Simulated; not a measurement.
The numbers below are computed, except where a source is named.
The copper ion Cu3+, configuration [Ar] 3d7 4d1 (not the ground configuration).

Level of theory: scalar-relativistic Kohn-Sham, exchange-only PBE, spin-polarised, spherical densities, point nucleus; open shells are filled with parallel spins first (a radial shooting solver on a logarithmic mesh with Libxc functionals).

Energy parts (hartree):
total: -1649.85785
kinetic: 1675.69107
electron-nucleus: -3919.82914
Hartree: 658.77645
exchange: -64.49623

Orbitals (lengths in bohr, moments of r in powers of bohr; <r^-3> diverges for s and p1/2; r(max) is where P^2 peaks; r(90%) holds 90 % of the orbital's charge):
| orbital | occ. | eigenvalue (hartree) | <r^4> | <r^-3> | r(90%) | r(max) |
|---|---|---|---|---|---|---|
| 1s up | 1 | -327.4939 | 0.00003439 | - | 0.0931 | 0.03411 |
| 1s down | 1 | -327.4941 | 0.00003438 | - | 0.0931 | 0.03411 |
| 2s up | 1 | -41.31454 | 0.007427 | - | 0.364 | 0.1967 |
| 2s down | 1 | -41.23198 | 0.007384 | - | 0.364 | 0.1966 |
| 2p up | 3 | -35.95701 | 0.005545 | 705.0 | 0.338 | 0.1583 |
| 2p down | 3 | -35.89509 | 0.005502 | 706.9 | 0.337 | 0.1581 |
| 3s up | 1 | -6.40045 | 0.5061 | - | 1.04 | 0.6093 |
| 3s down | 1 | -6.23889 | 0.5148 | - | 1.05 | 0.6102 |
| 3p up | 3 | -4.81641 | 0.6533 | 95.16 | 1.11 | 0.6128 |
| 3p down | 3 | -4.65746 | 0.6711 | 93.80 | 1.12 | 0.6143 |
| 3d up | 5 | -2.26091 | 1.477 | 9.865 | 1.35 | 0.5751 |
| 3d down | 2 | -2.10520 | 1.615 | 9.623 | 1.38 | 0.5802 |
| 4s up | 0 | -1.47277 | 28.83 | - | 2.87 | 1.748 |
| 4s down | 0 | -1.39011 | 28.04 | - | 2.85 | 1.757 |
| 4p up | 0 | -1.13576 | 50.48 | 10.43 | 3.31 | 1.984 |
| 4p down | 0 | -1.04930 | 48.42 | 10.73 | 3.27 | 1.981 |
| 4d up | 1 | -0.68457 | 176.8 | 0.8725 | 4.54 | 2.743 |

The highest occupied level is 4d up at -18.628 eV. The configuration is held as typed, so some empty levels lie below it. The density falls to 0.001 e/bohr^3 at r = 4.03 bohr. Spin moment in Bohr magnetons: 4.

Run time: the run behind this took 0.22 s of wall time on one thread (processor not recorded).
